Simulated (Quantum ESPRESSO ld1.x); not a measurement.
Input (ld1.x (Quantum ESPRESSO 7.5)):

```
 &input
    zed=91.0,
    iswitch=1,
    rel=2,
    dft='PBE',
    config='[Rn] 5f1 7s0 6d0 7p0 6f0',
    rel_dist='energy',
    lsmall=.true.,
    prefix='ld1',
    max_out_wfc=37,
    file_charge='ld1.rho',
 /
```

It prints (banner and zero overlaps left out):

```
     Program LD1 v.7.5 starts

     --------------------------- All-electron run ----------------------------

     dirac relativistic calculation

     atomic number is 91.00
     dft =PBE   lsd =0 sic =0 latt =0  beta=0.20 tr2=1.0E-14
     Exchange-correlation= PBE
                           (   1   4   3   4   0   0   0)
     mesh =2141 r(mesh) = 100.39782 a.u. xmin = -8.00 dx = 0.00800
     1 Ry =  13.60569312 eV, c = 137.03599908

     n l j   nl                  e(Ry)          e(Ha)          e(eV)
     Spin orbit split results
     1 0 0.5 1S 1( 2.00)     -8292.9668     -4146.4834   -112831.5609
     2 0 0.5 2S 1( 2.00)     -1544.5306      -772.2653    -21014.4093
     2 1 0.5 2P 1( 2.00)     -1488.5022      -744.2511    -20252.1042
     2 1 1.5 2P 1( 4.00)     -1221.8826      -610.9413    -16624.5595
     3 0 0.5 3S 1( 2.00)      -390.4427      -195.2213     -5312.2429
     3 1 0.5 3P 1( 2.00)      -365.0764      -182.5382     -4967.1174
     3 1 1.5 3P 1( 4.00)      -303.8221      -151.9110     -4133.7098
     4 0 0.5 4S 1( 2.00)      -100.8058       -50.4029     -1371.5328
     4 1 0.5 4P 1( 2.00)       -89.4333       -44.7167     -1216.8022
     4 1 1.5 4P 1( 4.00)       -73.5539       -36.7769     -1000.7514
     3 2 1.5 3D 1( 4.00)      -263.6622      -131.8311     -3587.3067
     3 2 2.5 3D 1( 6.00)      -251.1710      -125.5855     -3417.3550
     5 0 0.5 5S 1( 2.00)       -24.3391       -12.1695      -331.1499
     5 1 0.5 5P 1( 2.00)       -19.9720        -9.9860      -271.7331
     5 1 1.5 5P 1( 4.00)       -16.2697        -8.1348      -221.3604
     4 2 1.5 4D 1( 4.00)       -55.4431       -27.7215      -754.3412
     4 2 2.5 4D 1( 6.00)       -52.5157       -26.2578      -714.5123
     6 0 0.5 6S 1( 2.00)        -5.9519        -2.9760       -80.9801
     5 2 1.5 5D 1( 4.00)        -9.8872        -4.9436      -134.5219
     5 2 2.5 5D 1( 6.00)        -9.3380        -4.6690      -127.0500
     4 3 2.5 4F 1( 6.00)       -28.7419       -14.3709      -391.0531
     4 3 3.5 4F 1( 8.00)       -27.9872       -13.9936      -380.7847
     6 1 0.5 6P 1( 2.00)        -4.6542        -2.3271       -63.3230
     6 1 1.5 6P 1( 4.00)        -3.9825        -1.9913       -54.1848
     5 3 2.5 5F 1( 1.00)        -2.8044        -1.4022       -38.1551
     5 3 3.5 5F 1( 0.00)        -2.7419        -1.3709       -37.3051
     7 0 0.5 7S 1( 0.00)        -2.1881        -1.0940       -29.7706
     6 2 1.5 6D 1( 0.00)        -2.3979        -1.1990       -32.6252
     6 2 2.5 6D 1( 0.00)        -2.3259        -1.1629       -31.6454
     7 1 0.5 7P 1( 0.00)        -1.8060        -0.9030       -24.5722
     7 1 1.5 7P 1( 0.00)        -1.6431        -0.8215       -22.3551
     6 3 2.5 6F 1( 0.00)        -1.1177        -0.5589       -15.2076
     6 3 3.5 6F 1( 0.00)        -1.1094        -0.5547       -15.0938
     Averaged results
     1 0     1S 1( 2.00)     -8292.9668     -4146.4834   -112831.5609
     2 0     2S 1( 2.00)     -1544.5306      -772.2653    -21014.4093
     2 1     2P 1( 6.00)     -1310.7558      -655.3779    -17833.7411
     3 0     3S 1( 2.00)      -390.4427      -195.2213     -5312.2429
     3 1     3P 1( 6.00)      -324.2402      -162.1201     -4411.5123
     4 0     4S 1( 2.00)      -100.8058       -50.4029     -1371.5328
     4 1     4P 1( 6.00)       -78.8470       -39.4235     -1072.7683
     3 2     3D 1(10.00)      -256.1674      -128.0837     -3485.3356
     5 0     5S 1( 2.00)       -24.3391       -12.1695      -331.1499
     5 1     5P 1( 6.00)       -17.5038        -8.7519      -238.1513
     4 2     4D 1(10.00)       -53.6866       -26.8433      -730.4439
     6 0     6S 1( 2.00)        -5.9519        -2.9760       -80.9801
     5 2     5D 1(10.00)        -9.5577        -4.7788      -130.0388
     4 3     4F 1(14.00)       -28.3106       -14.1553      -385.1855
     6 1     6P 1( 6.00)        -4.2064        -2.1032       -57.2309
     5 3     5F 1( 1.00)        -2.7686        -1.3843       -37.6694
     7 0     7S 1( 0.00)        -2.1881        -1.0940       -29.7706
     6 2     6D 1( 0.00)        -2.3547        -1.1773       -32.0373
     7 1     7P 1( 0.00)        -1.6974        -0.8487       -23.0942
     6 3     6F 1( 0.00)        -1.1130        -0.5565       -15.1426

     final scf error:  7.2E-15 reached in  35 iterations

     Etot =  -54599.127901 Ry,  -27299.563951 Ha, -742858.979005 eV

     Ekin =   66615.798608 Ry,   33307.899304 Ha,  906354.113002 eV
     Encl = -140442.707107 Ry,  -70221.353553 Ha,-1910820.374260 eV
     Eh   =   20163.674809 Ry,   10081.837405 Ha,  274340.771686 eV
     Exc  =    -935.894211 Ry,    -467.947106 Ha,  -12733.489433 eV
```

Run on one thread of a shared host, so times are rough (Intel(R) Xeon(R) Processor @ 2.60GHz): 1.1 s of CPU time, 1.4 s wall, 35 iterations on 2141 mesh points.
